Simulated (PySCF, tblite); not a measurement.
Isomers of C3H10OSi2. Method: GFN2-xTB as coded in tblite; computed harmonic values from a numerical Hessian at the method's own geometry, unscaled. This tight-binding method is rough: wavenumbers can miss measured ones by several per cent, in bad cases by 10 to 20. Modes of hydrogen on silicon can be 10 to 20 % off. One conformer each.

Electronic energies: PBE0/pcSseg-1 single points on the GFN2-xTB geometries (PySCF, gas phase).

```tsv
SMILES	electronic energy, lowest = 0 (kcal/mol)
[SiH3]O[SiH]1CCC1	26.4
C[Si@@H]1CC[SiH2]O1	0.0
C=C[Si@@H]([SiH3])OC	69.2
C=C[Si@@H](C)O[SiH3]	25.5
[SiH3][C@@H]1CCO[SiH2]1	46.1
C[SiH2]CC(=O)[SiH3]	67.5
O[Si@H]1CCC[SiH2]1	32.4
[SiH3]OC1C[SiH2]C1	65.2
CO[SiH2][C@H]1C[SiH2]1	71.8
```

Problem. How do GFN2-xTB zero-point energies change the relative energies?

Solution. 
| SMILES | ZPE (kcal/mol) | of it from modes above 1550 cm⁻¹ | electronic (kcal/mol) | with ZPE, lowest = 0 (kcal/mol) | lowest mode (cm⁻¹) | rings |
| --- | --- | --- | --- | --- | --- | --- |
| C[Si@@H]1CC[SiH2]O1 | 76.1 | 39.8 | 0.0 | 0.0 | 83 | 1 |
| C=C[Si@@H](C)O[SiH3] | 72.0 | 41.4 | 25.5 | 21.3 | 32 | 0 |
| [SiH3]O[SiH]1CCC1 | 74.3 | 38.7 | 26.4 | 24.6 | 21 | 1 |
| O[Si@H]1CCC[SiH2]1 | 76.0 | 40.0 | 32.4 | 32.3 | 79 | 1 |
| [SiH3][C@@H]1CCO[SiH2]1 | 73.6 | 37.2 | 46.1 | 43.7 | 89 | 1 |
| [SiH3]OC1C[SiH2]C1 | 72.7 | 37.5 | 65.2 | 61.8 | 52 | 1 |
| C[SiH2]CC(=O)[SiH3] | 70.5 | 40.1 | 67.5 | 61.9 | 14i | 0 |
| C=C[Si@@H]([SiH3])OC | 71.9 | 40.7 | 69.2 | 65.1 | 38 | 0 |
| CO[SiH2][C@H]1C[SiH2]1 | 73.2 | 38.7 | 71.8 | 68.9 | 38 | 1 |

The zero-point energies span 5.6 kcal/mol, from `C[SiH2]CC(=O)[SiH3]` to `C[Si@@H]1CC[SiH2]O1`. Slightly imaginary modes are left out of the zero-point energy: `C[SiH2]CC(=O)[SiH3]` 13.8i cm⁻¹. The order is unchanged.

Problem. And how do the electronic energies of GFN2-xTB itself compare?

Solution. `C[Si@@H]1CC[SiH2]O1` 0.0; `C=C[Si@@H](C)O[SiH3]` 15.2; `[SiH3]O[SiH]1CCC1` 3.4; `O[Si@H]1CCC[SiH2]1` 36.6; `[SiH3][C@@H]1CCO[SiH2]1` 26.4; `[SiH3]OC1C[SiH2]C1` 33.8; `C[SiH2]CC(=O)[SiH3]` 73.2; `C=C[Si@@H]([SiH3])OC` 62.1; `CO[SiH2][C@H]1C[SiH2]1` 63.8 kcal/mol, lowest = 0. Against the energies above, taken from the same isomer `C[Si@@H]1CC[SiH2]O1`, the largest difference is 31.4 kcal/mol.

Problem. What do entropy and thermal enthalpy add at 298.15 K and 1 bar (rigid rotor, harmonic oscillator, one conformer each)?

Solution. 
```tsv
SMILES	point group	symmetry number	S (cal/(mol K))	H − H(0) (kcal/mol)	ZPE + H − H(0) − TS (kcal/mol)
C[Si@@H]1CC[SiH2]O1	C1	1	89.7	6.01	55.4
C=C[Si@@H](C)O[SiH3]	C1	1	103.2	7.30	48.5
O[Si@H]1CCC[SiH2]1	C1	1	88.6	5.96	55.5
[SiH3][C@@H]1CCO[SiH2]1	C1	1	88.2	5.80	53.2
[SiH3]OC1C[SiH2]C1	C1	1	91.2	6.03	51.5
C=C[Si@@H]([SiH3])OC	C1	1	103.3	7.36	48.5
CO[SiH2][C@H]1C[SiH2]1	C1	1	96.1	6.60	51.2
```

Not tabulated: `[SiH3]O[SiH]1CCC1` (lowest mode only 21 cm⁻¹); `C[SiH2]CC(=O)[SiH3]` (lowest mode only 14i cm⁻¹).

Wall time of the runs with 16 atoms in the input: PBE0/pcSseg-1 NMR shielding in PySCF (9 runs), 20 to 82 s each. They ran on one thread of various Arm Neoverse and Intel Xeon processors. Each time covers all that its run computed. The hosts were shared, so the times are rough.
